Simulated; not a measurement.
Reactions of CH4BCl, SMILES `CBCl`.

Program: an electronic-structure code. Geometries: PBE0-D4/def2-TZVP. ΔE: electronic, gas phase. CCSD(T)/CBS is the MP2 limit (def2-TZVPP, def2-QZVPP) plus CCSD(T) − MP2 in def2-TZVPP, frozen cores. This one scheme is used for every species, atoms too. DFT in def2-TZVPP. No spin–orbit coupling; open shells (•) take unrestricted orbitals. Spin–orbit coupling would lower the free atoms: a little for B, C, Cl. Bonds to Ge are less sure, by a few kJ/mol each and by 10 to 20 or more in all where they break to atoms, as the def2 sets lack core-valence functions. Scalar relativity is left out up to krypton. One conformer a species, not always the lowest.

```
                                                       reaction  B2PLYP (kJ/mol)  ωB97M-V (kJ/mol)  ωB97X-V (kJ/mol)  MP2/CBS(def2) (kJ/mol)
                                  `CBCl` → B• + C• + Cl• + 4 H•             2525              2558              2547                    2570
         `CBCl` + `C1[SiH2][SiH2]1` → `CBC1[SiH2][SiH2]1` + HCl               52                46                49                      42
            `CBCl` + `F[C](F)F`• → `C[B]Cl`• + trifluoromethane              -12               -11                -9                     -22
                                 `CBCl` + `NBN` → `CBNBN` + HCl              -21               -23               -21                     -21
                                                `CBCl` → `BCCl`              178               177               174                     181
                                `CBCl` + `OCS` → `SCOBCl` + CH₄             -147              -143              -142                    -144
`CBCl` + `C[O][GeH]([OH])[Cl]` → `CBOC` + `[OH][GeH]([Cl])[Cl]`              -84               -85               -82                     -79
                                      `CBCl` + H₂ → `BCl` + CH₄              -17               -11               -13                      -8
                  `CBCl` + `N[SiH](O)S` → `CS[SiH](N)O` + `BCl`               72                73                70                      69
                       `CBCl` + `C[SiH2]N` → `CBN[SiH2]C` + HCl              -32               -35               -34                     -34
```

**Question.** Give the CCSD(T)/CBS values in the same order. (Estimate.)

**Answer.** The calculation gave: 2534, 43, -19, -25, 177, -142, -80, -12, 69, -37 kJ/mol.

Largest T1 diagnostic: 0.014, for `F[C](F)F`•.

Wall times of runs on species here (2 to 15 atoms): PBE0-D4/def2-TZVPP single point (22 runs), 0.05 to 4.2 s each; B97M-V/def2-TZVPP single point (20 runs), 0.15 to 13 s each; wB97X-V/def2-TZVPP single point (22 runs), 0.15 to 13 s each; MP2/def2-QZVPP single point (17 runs), 6.5 to 39 s each; PBE0-D4/def2-TZVP relaxation (22 runs), 0.15 to 75 s each; PBE0-D4/def2-TZVP vibrational analysis (20 runs), 0.15 s to 3.6 min each. They ran on 2 to 4 threads of various AMD EPYC, Arm Neoverse and Intel Xeon processors (where recorded). Some hosts were shared, so the times are rough. The program was a development build.
